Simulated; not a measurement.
Rf III, configuration [Xe] 4f14 5d10 5f14 6s1.5 6p6 7s2 7p0.5 (fractional occupations, a model configuration). Method: Dirac Kohn-Sham, AM05, spin-unpolarised, spherical densities, point nucleus; open shells fill j = l - 1/2 first; computed with a radial shooting solver on a logarithmic mesh with Libxc functionals. Some entries of the table are withheld. Estimate them.

| orbital | occ. | eigenvalue (hartree) | <r> (bohr) | <1/r> (bohr^-1) |
|---|---|---|---|---|
| 1s1/2 | 2 | -5795.451 | 0.01120 | 158.2 |
| 2s1/2 | 2 | -1137.693 | 0.04611 | 41.21 |
| 2p1/2 | 2 | -1100.282 | 0.03661 | 40.96 |
| 2p3/2 | 4 | -835.6137 | 0.04865 | 26.30 |
| 3s1/2 | 2 | -298.5081 | 0.1212 | 14.66 |
| 3p1/2 | 2 | -281.7179 | 0.1130 | 14.51 |
| 3p3/2 | 4 | -218.7943 | 0.1345 | 10.60 |
| 3d3/2 | 4 | -193.9516 | 0.1151 | (1) |
| 3d5/2 | 6 | -182.2925 | 0.1211 | (2) |
| 4s1/2 | 2 | -81.90490 | 0.2608 | 6.266 |
| 4p1/2 | 2 | -74.12645 | 0.2575 | 6.135 |
| 4p3/2 | 4 | -56.73675 | 0.2979 | 4.798 |
| 4d3/2 | 4 | -44.94639 | 0.2905 | 4.630 |
| 4d5/2 | 6 | -41.94708 | 0.3018 | 4.394 |
| 4f5/2 | 6 | -26.39939 | 0.2827 | (3) |
| 4f7/2 | 8 | -25.54693 | 0.2880 | (4) |
| 5s1/2 | 2 | -20.04755 | 0.5247 | 2.864 |
| 5p1/2 | 2 | -16.77377 | 0.5385 | 2.744 |
| 5p3/2 | 4 | -12.09144 | 0.6224 | 2.224 |
| 5d3/2 | 4 | -7.42819 | 0.6730 | 2.008 |
| 5d5/2 | 6 | -6.74706 | 0.7008 | 1.910 |
| 6s1/2 | 1.5 | -3.65840 | 1.134 | 1.204 |
| 6p1/2 | 2 | -2.63412 | 1.244 | 1.082 |
| 6p3/2 | 4 | -1.84502 | 1.496 | 0.8651 |
| 5f5/2 | 6 | -1.51803 | 0.9174 | 1.438 |
| 5f7/2 | 8 | -1.40647 | 0.9444 | 1.396 |
| 7s1/2 | 2 | -0.79117 | 2.758 | 0.4605 |
| 6d3/2 | 0 | -0.77073 | 2.084 | 0.6099 |
| 6d5/2 | 0 | -0.71529 | 2.202 | 0.5742 |
| 7p1/2 | 0.5 | -0.57426 | 3.225 | 0.3906 |
| 7p3/2 | 0 | -0.46928 | 3.762 | 0.3328 |

Answer. 
(1) 3d3/2 <1/r> (bohr^-1): 10.51
(2) 3d5/2 <1/r> (bohr^-1): 9.846
(3) 4f5/2 <1/r> (bohr^-1): 4.167
(4) 4f7/2 <1/r> (bohr^-1): 4.079

The calculation behind this took 0.25 s of wall time on one thread of Arm Neoverse V2. The host was shared with other jobs.
